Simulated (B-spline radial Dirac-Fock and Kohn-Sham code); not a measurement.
# The K (1s) hole of hassium ions: width and yield against charge

Calculated with a radial finite-basis atomic code, using independent-particle rates on relativistic LDA orbitals of the hole state (multipoles up to L = 3, Coulomb Auger matrix elements, transition energies from Dirac-Fock). Tabulated ground configurations, configuration averages; single configurations, so decays that open only by mixing (as 1s 2s² with 1s 2p² in Be-like ions) are missing and such tiny yields are far too low.

```tsv
ion	configuration	radiative (eV)	non-radiative (eV)	yield
Hs	[Rn] 5f14 6d6 7s2	171	2.99	0.983
Hs⁺	[Rn] 5f14 6d5 7s2	171	2.99	0.983
Hs²⁺	[Rn] 5f14 6d5 7s1	171	2.99	0.983
Hs³⁺	[Rn] 5f14 6d4 7s1	171	2.99	0.983
Hs⁴⁺	[Rn] 5f14 6d4	171	2.99	0.983
Hs⁵⁺	[Rn] 5f14 6d3	171	2.99	0.983
Hs⁶⁺	[Rn] 5f14 6d2	171	2.99	0.983
Hs⁷⁺	[Rn] 5f14 6d1	171	2.99	0.983
```
